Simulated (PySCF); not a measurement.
Z-matrix (Å, degrees):
```
Br
```
Charge 0, spin multiplicity 2.

### Question
What are the computed highest occupied spin orbital energy and total energy (spin-unrestricted TPSS-D3(BJ)/def2-TZVP run with PySCF)?

### Answer

| Property | Value |
|---|---|
| highest occupied spin orbital | -7.56 eV |
| total energy | -2574.0160 Ha |
